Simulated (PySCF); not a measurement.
# [Cr(NCH)6]2+: multiplets, ligand field and magnetism

[Cr(NCH)6]2+ holds Cr(II), d4, at total charge +2. The structure is a PBE0-D3(BJ)/def2-SVP, IEF-PCM water geometry optimised for multiplicity 5; coordination octahedral, point group C1, metal–donor distances 2.08–2.39 Å.

```
19

Cr    0.0000    0.0000    0.0000
N    -0.0033   -0.0001    2.3898
C     0.0097    0.0235    3.5397
H     0.0230    0.0476    4.6256
N    -0.0028   -0.0042   -2.3888
C     0.0028   -0.0058   -3.5390
H     0.0106   -0.0078   -4.6252
N     2.0822    0.0033   -0.0022
C     3.2302    0.0109   -0.0157
H     4.3178    0.0185   -0.0316
N    -2.0831    0.0039   -0.0018
C    -3.2311    0.0120   -0.0013
H    -4.3188    0.0204   -0.0012
N    -0.0007    2.0840    0.0024
C    -0.0055    3.2320    0.0092
H    -0.0103    4.3197    0.0171
N    -0.0001   -2.0845   -0.0012
C    -0.0026   -3.2325   -0.0037
H    -0.0062   -4.3202   -0.0055
```

Method (PySCF 2.14, density fitting): CASSCF(4,5) with orbitals averaged over all microstates of the shell, strongly contracted NEVPT2 on the averaged canonical orbitals; basis x2c-TZVPall on the metal, x2c-SVPall elsewhere; spin-free X2C; IEF-PCM water; spin-orbit coupling by state interaction with the mean-field operator over all roots.

## Spin-free states

```
2S+1  deg.  cubic parent  free-ion term  CASSCF / cm⁻¹  NEVPT2 / cm⁻¹    f(ED)          occupations
   5     1      5Eg 1.00        5D 1.00              0              0        –  1.0 1.0 1.0 1.0 0.0
   5     1      5Eg 1.00        5D 1.00           7076           8009  7.5e-10  1.0 1.0 1.0 0.0 1.0
   3     1     3T1g 1.00        3H 0.51          13392           9748        –  1.0 1.0 1.9 0.1 0.0
   3     2     3T1g 1.00        3H 0.46          13456           9974        –  1.5 1.5 1.0 0.1 0.0
   5     1     5T2g 1.00        5D 1.00          13770          16868  1.9e-08  1.0 1.0 0.0 1.0 1.0
   5     2     5T2g 1.00        5D 1.00          14368          17142  1.9e-08  0.5 0.5 1.0 1.0 1.0
   1     1     1T2g 1.00        1G 0.62          22912          18272        –  1.0 1.0 1.8 0.1 0.0
   3     1     3T2g 0.58        3H 0.41          20302          18396        –  0.2 1.0 1.8 1.0 0.0
   3     1     3T2g 0.58        3H 0.41          20310          18406        –  1.0 0.2 1.8 1.0 0.0
   3     1      3Eg 0.92        3H 0.79          19684          18555        –  1.0 1.0 1.0 1.0 0.1
   1     2     1T2g 1.00        1G 0.46          22848          18840        –  1.4 1.4 1.0 0.1 0.1
   3     1     3T1g 1.00        3P 0.34          20800          18875        –  1.0 1.0 1.0 0.8 0.1
   1     1      1Eg 0.95        1I 0.74          23768          20330        –  1.3 0.8 1.6 0.3 0.0
   3     1      3Eg 0.66        3H 0.58          21928          20480        –  1.0 1.0 1.0 0.8 0.2
   1     1      1Eg 0.97        1I 0.75          23771          20499        –  1.1 1.6 0.9 0.2 0.1
```

Only the lowest 15 spin-free levels are listed. Energies are counted from the ground state at NEVPT2 level. Weights follow the labels. f(ED) is the electric-dipole oscillator strength from the ground state at the fixed geometry, without vibronic coupling; occupations, where given, run over the ligand-field orbitals from the lowest.

Spin-orbit levels:

```
E / cm⁻¹  deg.   make-up
     0.0     1  1.00 5Eg
     0.0     1  1.00 5Eg
     6.2     1  1.00 5Eg
     6.2     1  1.00 5Eg
     8.2     1  1.00 5Eg
  7969.9     1  0.97 5Eg
  7978.9     1  0.98 5Eg
  7979.0     1  0.98 5Eg
  8005.4     1  0.99 5Eg
  8005.5     1  0.99 5Eg
```

Only the lowest levels are listed: 10 of 210 states.

Magnetism:

The ground multiplet follows a spin Hamiltonian with S = 2, g = 1.978, 1.996, 1.996, D = -2.05 cm⁻¹, E/|D| = 0.00 (spin-orbit part alone); the lowest levels hold 100 % of the spin-free ground state. μeff is 4.88 μB at 300 K and 4.82 μB at 10 K; the spin-only value is 4.90 μB.

```csv
T / K,χT / cm³ K mol⁻¹,μeff / μB,"χT along axes a, b, c"
2,2.393,4.38,0.68 0.69 5.81
5,2.758,4.70,1.62 1.63 5.03
10,2.904,4.82,2.29 2.29 4.14
20,2.952,4.86,2.65 2.66 3.55
30,2.963,4.87,2.77 2.77 3.35
50,2.969,4.87,2.86 2.86 3.18
75,2.972,4.88,2.91 2.91 3.10
100,2.974,4.88,2.93 2.93 3.07
150,2.977,4.88,2.95 2.95 3.03
200,2.979,4.88,2.96 2.96 3.01
250,2.982,4.88,2.97 2.97 3.01
300,2.984,4.88,2.98 2.98 3.00
```

Axes in the frame of the coordinates: a = (1.00, 0.01, 0.00); b = (-0.01, 1.00, 0.00); c = (0.00, 0.00, 1.00).

Powder magnetisation at 2 K: 1.00 μB at 0.5 T, 1.71 μB at 1 T, 2.47 μB at 2 T, 2.88 μB at 3 T, 3.38 μB at 5 T, 3.65 μB at 7 T.

NEVPT2 lifts 5T2g-like from 13770 to 16868 cm⁻¹; on the d shell alone it tends to overshoot states that fill the eg-type orbitals. Gaps between spin states lean to high spin in this active space.

The job took 60 s on one thread of Arm Neoverse V1 (shared host), with 246 basis functions and a peak of 1 GiB, launched as `OMP_NUM_THREADS=1 python lf_run.py task.json out`.
